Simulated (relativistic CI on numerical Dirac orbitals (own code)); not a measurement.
Ra LXV: computed level list

These numbers are calculated, not measured: Dirac-Coulomb-Breit CI, orbitals from a KLI potential per configuration, a model potential for QED, unscaled Slater integrals (own radial code, finite nucleus).

Configuration list (outside the closed core [Ne]): 3s²3p⁶3d⁶, 3s²3p⁵3d⁷, 3s²3p⁴3d⁸, 3s3p⁶3d⁷, 3p⁶3d⁸, 3s3p⁵3d⁸, 3s²3p⁶3d⁵4s, 3s²3p⁶3d⁵4p, 3s²3p⁴3d⁷4s, 3s²3p⁶3d⁵4d, 3s²3p⁴3d⁷4p, 3s²3p⁵3d⁶4s, 3s²3p⁶3d⁵4f, 3s²3p⁴3d⁷4d, 3s3p⁵3d⁷4s, 3s²3p⁵3d⁶4p, 3s²3p⁶3d⁴4s², 3s²3p⁵3d⁶4d, 3s3p⁶3d⁶4s, 3p⁶3d⁷4s, 3s²3p⁶3d⁵5s, 3p⁶3d⁷4p, 3p⁶3d⁷4d, 3s3p⁶3d⁵4s². Levels of other configurations are missing.

The lowest level is 3s²3p⁶3d⁶ ³F4, with 42 % of that term; Hund's rules for 3s²3p⁶3d⁶ give ⁵D with J = 4, of which the calculation keeps J, while another term leads.

```tsv
No.	Configuration	Term	J	E (eV)	%	Next component (%)	Landé g	Lifetime (s)
1	3s²3p⁶3d⁶	³F	4	0.000	42	25 ⁵D	1.209	
2	3s²3p⁶3d⁶	³P	2	10.534	37	22 ³D	1.226	1.99e+01
3	3s²3p⁶3d⁶	³P	0	35.628	58	31 ¹S		6.88e-02
4	3s²3p⁶3d⁶	⁵D	3	151.609	55	29 ³F	1.303	2.21e-08
5	3s²3p⁶3d⁶	⁵D	4	152.014	46	23 ³H	1.177	2.57e-08
6	3s²3p⁶3d⁶	⁵D	1	158.063	41	32 ³P	1.219	1.93e-08
7	3s²3p⁶3d⁶	³H	6	161.244	64	36 ¹I	1.089	7.83e-04
8	3s²3p⁶3d⁶	³G	5	161.672	62	37 ³H	1.120	1.20e-07
9	3s²3p⁶3d⁶	³F	2	171.286	46	26 ³P	0.997	4.08e-08
10	3s²3p⁶3d⁶	³D	3	173.236	34	24 ³G	1.064	7.14e-08
11	3s²3p⁶3d⁶	³P	0	184.071	57	38 ¹S		6.28e-06
12	3s²3p⁶3d⁶	¹G	4	191.270	48	24 ³F	1.045	2.41e-06
13	3s²3p⁶3d⁶	³P	1	193.096	73	22 ³D	1.260	5.22e-08
14	3s²3p⁶3d⁶	¹D	2	193.625	28	26 ³D	1.108	3.24e-07
15	3s²3p⁶3d⁶	³F	3	193.963	58	36 ¹F	1.049	1.06e-07
16	3s²3p⁶3d⁶	⁵D	2	309.262	66	21 ³P	1.411	1.11e-08
17	3s²3p⁶3d⁶	⁵D	0	312.545	67	31 ¹S		9.94e-09
18	3s²3p⁶3d⁶	³H	4	315.786	42	34 ³F	1.097	1.45e-08
19	3s²3p⁶3d⁶	⁵D	3	319.873	36	17 ³D	1.196	1.51e-08
20	3s²3p⁶3d⁶	³H	5	321.063	62	37 ³G	1.078	2.41e-08
21	3s²3p⁶3d⁶	¹I	6	324.496	64	36 ³H	1.043	4.33e-08
22	3s²3p⁶3d⁶	³F	3	330.628	42	37 ³G	0.978	2.17e-08
23	3s²3p⁶3d⁶	³D	1	332.538	51	38 ³P	0.969	1.78e-08
24	3s²3p⁶3d⁶	¹G	4	334.489	48	38 ³G	1.031	3.10e-08
25	3s²3p⁶3d⁶	³F	2	336.923	35	31 ³P	1.042	2.67e-08
26	3s²3p⁶3d⁶	³F	2	352.180	64	21 ³P	0.891	1.73e-08
27	3s²3p⁶3d⁶	³F	4	358.551	62	33 ¹G	1.147	2.84e-08
28	3s²3p⁶3d⁶	¹D	2	380.068	73	12 ³P	1.029	3.29e-08
29	3s²3p⁶3d⁶	¹S	0	403.654	78	21 ³P		2.55e-08
30	3s²3p⁶3d⁶	³P	1	475.045	57	43 ⁵D	1.485	7.38e-09
31	3s²3p⁶3d⁶	¹G	4	489.580	33	24 ³F	1.024	1.11e-08
32	3s²3p⁶3d⁶	³P	2	497.613	27	25 ¹D	1.158	1.14e-08
33	3s²3p⁶3d⁶	³F	3	500.704	36	23 ¹F	1.057	1.18e-08
34	3s²3p⁵3d⁷	⁵G°	6	560.030	59	36 ³H°	1.239	2.12e-11
35	3s²3p⁵3d⁷	³G°	5	573.376	46	35 ⁵F°	1.214	1.65e-12
36	3s²3p⁵3d⁷	³P°	0	574.293	59	34 ¹S°		2.02e-11
37	3s²3p⁵3d⁷	³D°	3	575.770	52	17 ³F°	1.229	3.53e-12
38	3s²3p⁵3d⁷	³P°	2	593.392	34	28 ¹D°	1.244	4.30e-12
39	3s²3p⁵3d⁷	³F°	4	593.921	55	23 ⁵D°	1.251	1.49e-11
40	3s²3p⁵3d⁷	³P°	2	609.658	35	23 ³D°	1.212	5.51e-13
41	3s²3p⁵3d⁷	³F°	4	617.331	41	21 ⁵D°	1.199	3.13e-13
42	3s²3p⁵3d⁷	³D°	3	618.451	50	15 ¹F°	1.204	9.13e-13
43	3s²3p⁵3d⁷	³D°	3	633.244	40	17 ¹F°	1.257	2.33e-13
44	3s²3p⁵3d⁷	¹P°	1	634.621	29	26 ³D°	1.194	5.20e-13
45	3s²3p⁶3d⁶	³P	0	648.830	62	22 ¹S		6.20e-09
46	3s²3p⁵3d⁷	³P°	1	650.100	34	27 ¹P°	1.164	2.33e-13
47	3s²3p⁵3d⁷	⁵G°	5	720.125	61	15 ⁵F°	1.228	4.86e-12
48	3s²3p⁵3d⁷	³H°	6	726.052	39	33 ⁵G°	1.164	5.32e-12
49	3s²3p⁵3d⁷	⁵F°	4	732.128	30	18 ³G°	1.223	2.15e-12
50	3s²3p⁵3d⁷	⁵D°	3	737.732	21	19 ³F°	1.148	2.00e-12
51	3s²3p⁵3d⁷	³D°	2	737.811	39	21 ⁵D°	1.270	1.44e-12
52	3s²3p⁵3d⁷	⁵D°	4	741.642	42	29 ³G°	1.249	1.86e-12
53	3s²3p⁵3d⁷	³P°	1	742.449	57	20 ⁵D°	1.523	1.40e-12
54	3s²3p⁵3d⁷	³I°	7	743.926	100		1.125	6.08e-12
55	3s²3p⁵3d⁷	⁵S°	2	748.736	25	22 ³F°	1.280	1.59e-12
56	3s²3p⁵3d⁷	³F°	4	752.394	32	16 ⁵F°	1.167	6.06e-13
57	3s²3p⁵3d⁷	³H°	5	753.432	43	35 ³G°	1.123	6.90e-13
58	3s²3p⁵3d⁷	⁵D°	3	756.454	23	23 ³D°	1.343	4.50e-13
59	3s²3p⁵3d⁷	³D°	3	757.662	37	30 ³F°	1.106	1.22e-12
60	3s²3p⁵3d⁷	³G°	5	759.304	49	32 ¹H°	1.099	1.45e-12
61	3s²3p⁵3d⁷	¹G°	4	760.618	44	29 ³G°	1.069	1.55e-12
62	3s²3p⁵3d⁷	³H°	6	763.146	63	33 ¹I°	1.099	4.87e-13
63	3s²3p⁵3d⁷	³F°	2	768.500	39	19 ³D°	0.977	4.20e-13
64	3s²3p⁵3d⁷	³D°	1	770.376	52	19 ¹P°	0.745	4.34e-13
65	3s²3p⁵3d⁷	³D°	2	780.558	46	17 ³F°	1.076	8.05e-13
66	3s²3p⁵3d⁷	³P°	0	782.454	55	43 ⁵D°		2.50e-13
67	3s²3p⁵3d⁷	³G°	3	784.982	28	21 ³D°	1.103	3.37e-13
68	3s²3p⁵3d⁷	⁵D°	2	786.020	25	21 ³P°	1.322	2.67e-13
69	3s²3p⁵3d⁷	³F°	3	788.981	37	21 ³G°	1.140	2.70e-13
70	3s²3p⁵3d⁷	³G°	5	792.191	44	30 ¹H°	1.089	2.38e-13
```

Energies count from the lowest computed level; ° marks odd parity; lifetimes are radiative, by E1, M1, E2, M2 decay to levels of this space only.

The mean weight of the leading LS term, summed over parents, in these 70 levels is 47 %, and that of the leading jj configuration (from the same eigenvectors) 99 %, so jj coupling describes them better and the LS labels are nominal.

At this charge energies of transitions that change n are usually good to better than 1 %, and those within a shell (Δn = 0) to a few per cent.

LS names give the leading component of a level, which can be under half, so a name can repeat, a term be missing and a line seem to break the LS rules.

Cost: the calculation behind this took 20 s (wall time) on one thread (processor not recorded).
